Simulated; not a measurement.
Cu25+, configuration [He] 2s2 (the NIST ground configuration). All-electron calculation, non-relativistic Kohn-Sham, LB94 model potential, spin-unpolarised, spherical densities, point nucleus. Program: a radial shooting solver on a logarithmic mesh with Libxc functionals.

Local quantities along the radius. ELF = 1/(1 + alpha^2) is the electron localisation function; alpha = (tau - tau_W)/tau_unif compares the Pauli kinetic energy density with that of the uniform gas; 4 pi r^2 rho is in e/bohr.

r (bohr)	ELF	alpha	4 pi r^2 rho
0.002982	1.000	0.00001048	1.582
0.003701	1.000	0.00001695	2.337
0.004593	1.000	0.00002774	3.418
0.005701	1.000	0.00004608	4.936
0.007075	1.000	0.00007797	7.019
0.008781	1.000	0.0001350	9.789
0.0109	1.000	0.0002405	13.33
0.01353	1.000	0.0004442	17.61
0.01679	1.000	0.0008581	22.41
0.02083	1.000	0.001754	27.23
0.02586	1.000	0.003853	31.21
0.03235	1.000	0.009596	33.28
0.04015	0.999	0.02605	32.24
0.04983	0.993	0.08189	27.85
0.06185	0.915	0.3049	20.96
0.07676	0.379	1.279	13.76
0.09526	0.055	4.141	8.893
0.1182	0.055	4.159	7.750
0.1467	0.437	1.135	9.266
0.1821	0.962	0.1998	10.55
0.226	0.999	0.03427	9.313
0.2805	1.000	0.005939	5.902
0.3482	1.000	0.0009881	2.529
0.4356	1.000	0.0001379	0.6406
0.5406	1.000	0.00001739	0.09567
0.6709	1.000	1.727e-06	0.007135
0.8327	1.000	1.248e-07	0.0002267

On this mesh the ELF has minima near r = 0.11 bohr, which separate the shells.

Run time: the calculation behind this took 6.1 s on one thread (processor not recorded).
